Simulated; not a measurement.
Cost and result for the atomization energy of `C[Si](N)(N)N` (14 atoms, 13 bonds).

```xyz
14

C     0.272    0.803    1.464
Si   -0.005   -0.096   -0.150
N    -0.028    1.133   -1.357
N     1.191   -1.183   -0.721
N    -1.366   -1.115    0.124
H    -0.567    1.462    1.711
H     0.388    0.094    2.287
H     1.173    1.419    1.416
H    -0.439    2.030   -1.157
H    -0.155    0.886   -2.325
H     1.309   -2.081   -0.285
H     2.052   -0.833   -1.107
H    -2.121   -0.804    0.712
H    -1.705   -1.714   -0.612
```

Total charge 0; spin multiplicity 1. Geometry: relaxed with PBE0-D4/def2-TZVP. It is one conformer, not always the lowest. Program: an electronic-structure code. All runs use 2 threads of an AMD EPYC 7R13 on a shared host and a share of an NVIDIA H100 80 GB. Times are those of one run each, without the atoms' runs, and a repeat can differ threefold. Electronic energies, without spin–orbit coupling; frozen cores. CCSD(T)/CBS adds CCSD(T) − MP2 in def2-TZVPP to the MP2 limit, and its time is that of the two runs behind it. T1 = 0.009. B3LYP takes the VWN-RPA correlation (the form of Gaussian; ORCA's B3LYP/G).

CCSD(T)/CBS is a level of theory with its own doubt, some kJ/mol a heavy atom from the limit and from the frozen cores, so smaller differences don't rank the functionals.

| level | functions | wall time | atomization (kcal/mol) | difference from CCSD(T)/CBS | per bond |
| --- | --- | --- | --- | --- | --- |
| PBE0-D4/def2-TZVPP | 292 | 1.4 s | 1219.2 | -5.6 | -0.4 |
| B3LYP-D4/def2-TZVPP (with forces) | 292 | 2 s | 1228.6 | 3.8 | 0.3 |
| PBE-D4/def2-TZVPP (with forces) | 292 | 2 s | 1240.4 | 15.6 | 1.2 |
| ωB97X-V/def2-TZVPP | 292 | 2.1 s | 1228.9 | 4.1 | 0.3 |
| r2SCAN-D4/def2-TZVPP (with forces) | 292 | 2.2 s | 1216.3 | -8.5 | -0.6 |
| B2PLYP/def2-TZVPP | 292 | 2.2 s | 1211.0 | -13.8 | -1.1 |
| ωB97M-V/def2-TZVPP (with forces) | 292 | 2.6 s | 1230.2 | 5.4 | 0.4 |
| MP2/def2-QZVPP | 568 | 4.1 s | 1220.5 | -4.3 | -0.3 |
| CCSD(T)/def2-TZVPP | 292 | 5.5 s | 1185.7 | -39.1 | -3.0 |
| CCSD(T)/CBS(def2) | – | 9.6 s | 1224.8 | 0.0 | 0.0 |

In def2-TZVPP, CCSD(T) changes the Hartree–Fock value by +328.9 kcal/mol (the triples alone add +16.4 kcal/mol) and MP2 changes it by +340.3 kcal/mol; breaking electron pairs costs correlation energy, which Hartree–Fock lacks. From PBE to PBE0 (25 % exact exchange), in def2-TZVPP and without D4, the atomization energy moves by −20.1 kcal/mol: exact exchange takes away binding that semilocal exchange gives to molecules. The D4 term adds +11.1 kcal/mol with B3LYP and +5.9 kcal/mol with PBE0; it sums over pairs of atoms, weighted by their polarisabilities, and B3LYP, whose exchange is more repulsive, gets the larger term.
